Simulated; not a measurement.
# Nudged elastic band run: Zr4CS8O

The input (input.yaml):

```yaml
crystal:
  lattice:
    - [7.36, 0.0, 0.0]
    - [-3.68, 6.373947, 0.0]
    - [0.0, 0.0, 15.9]
  atoms:
    - { symbol: Zr, position: [0.00552051, 0.01921832, 0.14412903] }
    - { symbol: S, position: [0.33890114, 0.18595464, 0.23383683] }
    - { symbol: S, position: [0.17290828, 0.35293523, 0.05470009] }
    - { symbol: Zr, position: [0.00589528, 0.51990073, 0.14371361] }
    - { symbol: S, position: [0.33870139, 0.68641602, 0.23365399] }
    - { symbol: S, position: [0.17265492, 0.85335089, 0.05454868] }
    - { symbol: Zr, position: [0.50553415, 0.01932904, 0.14413886] }
    - { symbol: S, position: [0.83923937, 0.18665097, 0.23362967] }
    - { symbol: S, position: [0.67189231, 0.35289673, 0.0546006] }
    - { symbol: Zr, position: [0.50580028, 0.51969473, 0.14465705] }
    - { symbol: S, position: [0.83961521, 0.68636123, 0.23362839] }
    - { symbol: S, position: [0.67224826, 0.85272667, 0.05476012] }
    - { symbol: C, position: [0.77504022, -0.01884284, 0.43271354] }
    - { symbol: O, position: [0.8223613, 0.10691723, 0.48257274] }
basis:
  ecutwfc: 420.0
kpoints:
  mp_grid: { grid: [2, 2, 1] }
hamiltonian:
  xc: pbesol
scf:
  occupations: { method: gaussian, width: 0.05 }
  lower_state_search: "off"
neb:
  images: 5
  f_tol: 0.03
  initial_path: idpp
  max_iterations: 70
  optimiser: lbfgs
  final_atoms:
    - { symbol: Zr, position: [-0.00604589, -0.01212547, 0.13613252] }
    - { symbol: S, position: [0.3274536, 0.1549072, 0.22545809] }
    - { symbol: S, position: [0.16065425, 0.32103504, 0.04632472] }
    - { symbol: Zr, position: [-0.00602687, 0.48794626, 0.13552245] }
    - { symbol: S, position: [0.32707703, 0.65438204, 0.2253427] }
    - { symbol: S, position: [0.1608738, 0.8217476, 0.04640677] }
    - { symbol: Zr, position: [0.49392042, -0.01212547, 0.13613252] }
    - { symbol: S, position: [0.82753514, 0.15507028, 0.22541266] }
    - { symbol: S, position: [0.6603808, 0.32103504, 0.04632472] }
    - { symbol: Zr, position: [0.49401981, 0.48803962, 0.13574232] }
    - { symbol: S, position: [0.82730502, 0.65438204, 0.2253427] }
    - { symbol: S, position: [0.66079725, 0.82159451, 0.04648071] }
    - { symbol: C, position: [0.9083022, 0.3166044, 0.44255666] }
    - { symbol: O, position: [0.99708678, 0.49417355, 0.44631732] }
  order_check: true
```

Command:

```bash
$ dft run input.yaml --threads 2 --pin off --max-ram 5120MiB --backend cpu --events-out ev --progress --plain --runs-dir out
```

Output, in part (warnings, iteration lines):

```
NEB end point (image 0): max|allowed force component| = 2.810e-2 eV/Å (the criterion of neb.relax_end_points is 1.000e-2)
NEB end point (image 6): max|allowed force component| = 2.684e-2 eV/Å (the criterion of neb.relax_end_points is 1.000e-2)
NEB iter   1: max|band force component| = 3.060e0 eV/Å  barrier→ = 0.0677 eV  barrier← = 0.0607 eV  Δτ_max = 0.0487 Å  (63 SCF iters)
NEB iter   2: max|band force component| = 8.370e0 eV/Å  barrier→ = 0.2811 eV  barrier← = 0.2740 eV  Δτ_max = 0.0356 Å  (40 SCF iters)
NEB iter   3: max|band force component| = 7.184e-1 eV/Å  barrier→ = 0.0120 eV  barrier← = 0.0050 eV  Δτ_max = 0.0028 Å  (41 SCF iters)
NEB iter   4: max|band force component| = 1.508e-1 eV/Å  barrier→ = 0.0092 eV  barrier← = 0.0022 eV  CI = image 3  Δτ_max = 0.0025 Å  (24 SCF iters)
NEB iter   5: max|band force component| = 3.635e-1 eV/Å  barrier→ = 0.0097 eV  barrier← = 0.0027 eV  CI = image 3  Δτ_max = 0.0017 Å  (22 SCF iters)
NEB iter   6: max|band force component| = 2.315e-2 eV/Å  barrier→ = 0.0091 eV  barrier← = 0.0020 eV  CI = image 3  Δτ_max = 0.2000 Å  (20 SCF iters)
NEB iter   7: max|band force component| = 5.218e-1 eV/Å  barrier→ = 0.0086 eV  barrier← = 0.0015 eV  CI = image 4  Δτ_max = 0.1968 Å  (9 SCF iters)
NEB iter   8: max|band force component| = 4.183e-2 eV/Å  barrier→ = 0.0082 eV  barrier← = 0.0012 eV  CI = image 4  Δτ_max = 0.0718 Å  (43 SCF iters)
NEB iter   9: max|band force component| = 1.385e-2 eV/Å  barrier→ = 0.0074 eV  barrier← = 0.0003 eV  CI = image 4  CI's point: of a kind that is not told: the force calls were inconclusive, a negative curvature could not be distinguished from the path's own, the only one lies far off the path, or fixed occupations may fill a level only in part  Δτ_max = 0.0000 Å  (396 SCF iters)
```

The forces met the threshold. The band force fell under the threshold earlier too, but the program's further tests of the path sent the band on. The top lies less than 8 meV above the higher end, about what the thresholds resolve: that end is a shoulder or a very shallow well. By the program's own check the climbing image is of a kind that is not told: the force calls were inconclusive, a negative curvature could not be distinguished from the path's own, the only one lies far off the path, or fixed occupations may fill a level only in part (lowest curvatures found: -0.00 and 0.07 eV/Å²). Limits of this set-up: slab without dipole correction, no dispersion correction for a molecule that may bind weakly.

Final band:

| image | path coordinate (Å) | energy (eV) |
| --- | --- | --- |
| 0 | 0.00 | 0.000 |
| 1 | 0.55 | 0.003 |
| 2 | 1.11 | 0.006 |
| 3 | 1.66 | 0.007 |
| 4 | 2.22 | 0.007 |
| 5 | 2.80 | 0.007 |
| 6 | 3.39 | 0.007 |

Time of the run: 8.9 min on 2 threads of Arm Neoverse V1, with other jobs on the host, peak memory 1.8 GiB.
